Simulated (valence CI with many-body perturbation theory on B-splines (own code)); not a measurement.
E1 line list for Md88+

Method: relativistic CI+MBPT: three valence electrons over a frozen Dirac-Fock core [Ne], a basis of 11 s, 11 p, 10 d, 8 f, 5 g, 2 h functions for each j, with the one-electron correlation potential Σ1 (screened to all orders), the two-electron term Σ2, the three-electron term Σ3, Breit, model QED; selected single and double excitations, second order for the rest, scaled by the run's own slope (own B-spline code, finite nucleus).

No measured spectrum was set against this ion. As an estimate, large intervals hold to a few tenths of a per cent, small ones and those within an open d or f shell to about a per cent.

Lines 151 to 200 of 578 in falling wavelength, among levels below 61755 × 10³ cm⁻¹, chosen from the strongest by gf and those to the six lowest levels. Wavelengths and rates use the calculated energies. Electric multipoles are in the length gauge, E1 and E2 with the static RPA response of the core. Weak lines are less certain than strong ones. Lines between different terms over intervals too small for the method are left out, as are lines whose strength nearly cancels. The highest levels of a list are the least certain.

Levels are named by their leading jj configuration (3d3/2^4 stands for four electrons in 3d with j = 3/2), which in mixed levels can hold well under half, so a name can repeat and another be missing. Letters in brackets count levels of one name in rising energy.

```csv
λ vac (nm),Upper,Lower,A (s⁻¹),S (a.u.) with core polarisation,S without
1.821,(3d3/2 3d5/2^2) J=1/2,(3p3/2 3d3/2 3d5/2) J=1/2 [a],1.18e+12,7.05e-03,7.12e-03
1.820,(3p1/2 3p3/2 3d5/2) J=5/2 [b],(3p1/2 3p3/2^2) J=3/2,1.87e+12,3.33e-02,3.36e-02
1.820,(3d3/2 3d5/2^2) J=1/2,(3p3/2 3d3/2 3d5/2) J=3/2 [a],1.06e+12,6.27e-03,6.33e-03
1.819,(3d3/2 3d5/2^2) J=5/2 [a],(3p3/2 3d3/2 3d5/2) J=5/2 [a],3.64e+11,6.48e-03,6.54e-03
1.819,(3p1/2 3d3/2 3d5/2) J=5/2 [b],(3s 3d3/2^2) J=3/2,5.36e+11,9.55e-03,9.63e-03
1.816,(3p3/2 3d3/2 3d5/2) J=5/2 [c],(3p3/2^2 3d3/2) J=3/2 [a],9.84e+11,1.74e-02,1.76e-02
1.816,(3s 3p3/2 3d5/2) J=3/2 [b],(3s 3p3/2^2) J=1/2,1.24e+12,1.46e-02,1.47e-02
1.814,(3s 3p1/2 3d5/2) J=5/2 [a],(3s 3p1/2 3p3/2) J=3/2 [a],1.45e+12,2.57e-02,2.59e-02
1.812,(3p1/2 3d3/2 3d5/2) J=7/2 [b],(3p1/2 3p3/2 3d3/2) J=5/2 [b],1.09e+12,2.57e-02,2.59e-02
1.809,(3s 3d5/2^2) J=5/2,(3s 3p3/2 3d5/2) J=7/2 [a],3.41e+11,5.98e-03,6.04e-03
1.807,(3d3/2 3d5/2^2) J=3/2 [b],(3p3/2 3d3/2 3d5/2) J=3/2 [c],5.65e+11,6.58e-03,6.64e-03
1.806,(3d3/2 3d5/2^2) J=7/2 [b],(3p3/2 3d3/2 3d5/2) J=7/2 [b],1.23e+12,2.85e-02,2.88e-02
1.805,(3p1/2 3d3/2 3d5/2) J=3/2 [b],(3p1/2 3p3/2 3d3/2) J=1/2 [b],8.05e+11,9.35e-03,9.43e-03
1.805,(3p1/2 3p3/2 3d5/2) J=7/2 [b],(3s 3p3/2 3d3/2) J=5/2 [a],1.62e+12,3.76e-02,3.79e-02
1.802,(3p1/2 3d5/2^2) J=1/2,(3p1/2 3p3/2 3d5/2) J=3/2 [b],1.86e+12,1.07e-02,1.08e-02
1.800,(3p1/2 3d5/2^2) J=7/2,(3p1/2 3p3/2 3d5/2) J=7/2 [a],6.10e+11,1.40e-02,1.42e-02
1.799,(3p3/2 3d3/2 3d5/2) J=3/2 [b],(3p3/2^2 3d3/2) J=3/2 [a],8.64e+11,9.93e-03,1.00e-02
1.799,(3s 3d3/2 3d5/2) J=3/2 [a],(3s 3p3/2 3d3/2) J=1/2 [a],8.67e+11,9.95e-03,1.00e-02
1.795,(3p1/2 3d5/2^2) J=3/2,(3p1/2 3p3/2 3d5/2) J=3/2 [a],1.46e+12,1.67e-02,1.69e-02
1.793,(3s 3d5/2^2) J=1/2,(3s 3p3/2 3d5/2) J=1/2,1.07e+12,6.10e-03,6.15e-03
1.792,(3p1/2 3d5/2^2) J=9/2,(3p1/2 3p3/2 3d5/2) J=9/2,5.99e+11,1.70e-02,1.72e-02
1.790,(3p1/2 3d5/2^2) J=5/2,(3p1/2 3p3/2 3d5/2) J=5/2 [a],1.44e+12,2.45e-02,2.47e-02
1.789,(3d3/2 3d5/2^2) J=9/2,(3p3/2 3d3/2 3d5/2) J=9/2 [a],7.18e+11,2.03e-02,2.05e-02
1.785,(3s 3p1/2 3d5/2) J=5/2 [b],(3s 3p1/2 3p3/2) J=5/2,2.89e+11,4.88e-03,4.92e-03
1.781,(3s 3d5/2^2) J=5/2,(3s 3p3/2 3d5/2) J=5/2 [a],1.93e+12,3.23e-02,3.26e-02
1.778,(3d3/2 3d5/2^2) J=5/2 [b],(3p3/2 3d3/2 3d5/2) J=5/2 [b],5.77e+11,9.60e-03,9.69e-03
1.776,(3s 3d5/2^2) J=3/2,(3s 3p3/2 3d5/2) J=3/2 [a],1.12e+12,1.24e-02,1.25e-02
1.775,(3s 3p1/2 3d5/2) J=3/2,(3s 3p1/2 3p3/2) J=5/2,3.84e+10,4.24e-04,4.28e-04
1.774,(3s 3d3/2 3d5/2) J=9/2,(3s 3p3/2 3d3/2) J=7/2,1.44e+12,3.96e-02,3.99e-02
1.759,(3s 3d5/2^2) J=9/2,(3s 3p3/2 3d5/2) J=9/2,8.58e+11,2.30e-02,2.32e-02
1.748,(3s 3d3/2 3d5/2) J=7/2 [b],(3s 3p3/2 3d3/2) J=7/2,2.54e+11,5.36e-03,5.41e-03
1.741,(3s 3p3/2 3d5/2) J=7/2 [b],(3s 3p3/2^2) J=5/2,7.74e+11,1.61e-02,1.63e-02
1.739,(3p3/2 3d5/2^2) J=7/2 [b],(3p3/2^2 3d5/2) J=7/2,1.07e+12,2.21e-02,2.23e-02
1.726,(3p3/2 3d5/2^2) J=3/2 [b],(3p3/2^2 3d5/2) J=1/2,6.14e+11,6.23e-03,6.28e-03
1.715,(3s 3p1/2 3d5/2) J=5/2 [b],(3s 3p1/2 3p3/2) J=3/2 [a],5.29e+09,7.90e-05,7.97e-05
1.706,(3s 3p1/2 3d5/2) J=3/2,(3s 3p1/2 3p3/2) J=3/2 [a],1.30e+11,1.27e-03,1.28e-03
1.517,(3s^2 4p3/2) J=3/2,(3s^2 4s) J=1/2,9.89e+12,6.81e-02,6.83e-02
0.8699,(3s^2 3p3/2) J=3/2,(3s 3p1/2^2) J=1/2,2.09e+10,2.72e-05,2.74e-05
0.6419,(3p3/2^2 3d5/2) J=7/2,(3s 3p3/2 3d5/2) J=5/2 [b],1.22e+13,1.28e-02,1.29e-02
0.6419,(3p3/2 3d3/2 3d5/2) J=9/2 [a],(3s 3d3/2 3d5/2) J=7/2 [b],2.56e+12,3.34e-03,3.37e-03
0.6390,(3p3/2 3d3/2 3d5/2) J=7/2 [a],(3s 3d3/2 3d5/2) J=7/2 [b],4.59e+12,4.73e-03,4.78e-03
0.6366,(3s 3p1/2 3p3/2) J=3/2 [a],(3s^2 3p1/2) J=1/2,3.39e+11,1.73e-04,1.74e-04
0.6366,(3p3/2 3d3/2 3d5/2) J=3/2 [a],(3s 3d3/2 3d5/2) J=3/2 [b],8.19e+12,4.17e-03,4.22e-03
0.6364,(3p3/2 3d3/2 3d5/2) J=5/2 [b],(3s 3d3/2 3d5/2) J=3/2 [b],6.12e+12,4.67e-03,4.73e-03
0.6362,(3p3/2^2 3d3/2) J=1/2,(3s 3p3/2 3d3/2) J=1/2 [b],2.22e+13,5.65e-03,5.71e-03
0.6362,(3s 3p3/2 3d3/2) J=5/2 [b],(3s^2 3d3/2) J=3/2,3.19e+12,2.43e-03,2.46e-03
0.6361,(3p3/2 3d5/2^2) J=5/2 [a],(3s 3d5/2^2) J=3/2,1.34e+13,1.02e-02,1.03e-02
0.6347,(3p3/2^2 3d5/2) J=1/2,(3s 3p3/2 3d5/2) J=3/2 [b],2.09e+13,5.27e-03,5.33e-03
0.6341,(3s 3p3/2 3d5/2) J=5/2 [a],(3s^2 3d5/2) J=5/2,7.20e+12,5.44e-03,5.50e-03
0.6340,(3p1/2 3p3/2 3d5/2) J=7/2 [a],(3s 3p1/2 3d5/2) J=5/2 [b],2.22e+12,2.24e-03,2.26e-03
```

Time and hardware: a run of the calculation behind this took 65 s of wall time on one thread of Arm Neoverse V1. The host was shared, so the time is rough.
